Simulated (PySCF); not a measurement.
Dipole moment (D) of eight silicon and germanium compounds: PBE beside CAM-B3LYP, computed with PySCF for isolated molecules in the bases named; differences from unrounded values. The eight are the first of their class met in an unordered collection, after screening for sound electronic states; none was chosen by its value, except that the dipole had to exceed 0.05 D. Each molecule has one DFT geometry for both levels.

```csv
molecule,basis,CAM-B3LYP,PBE,difference
"C2H5FO2Si, SMILES C[Si@H](F)C(=O)O",def2-TZVP,0.66,0.69,0.03
"Ge(H)3(OSiH3) (GeH₆OSi), SMILES [GeH3][O][SiH3]",def2-TZVPD,1.24,1.16,-0.08
"CH4ClFOSi, SMILES [SiH](OC)(Cl)F",def2-TZVP,2.35,2.16,-0.19
"FH7OSi3, SMILES O[Si@@H](F)[SiH2][SiH3]",def2-TZVP,1.54,1.45,-0.08
"CH₈O₂Si₂, SMILES C[Si](O)(O)[SiH3]",def2-TZVP,2.60,2.55,-0.05
"CH8FNOSi2, SMILES [SiH2](N[SiH2]O)CF",def2-TZVP,2.23,2.05,-0.18
"Si(Me)(OH)2(SH) (CH6O2SSi), SMILES C[Si](O)(O)S",def2-TZVP,1.01,0.90,-0.11
"FGeH₅OSi, SMILES [O]([SiH2]F)[GeH3]",def2-TZVP,1.75,1.65,-0.10
```

PBE lies below CAM-B3LYP in 7 and above it in 1 of the eight; the mean signed difference is -0.10 and the largest -0.19 D.
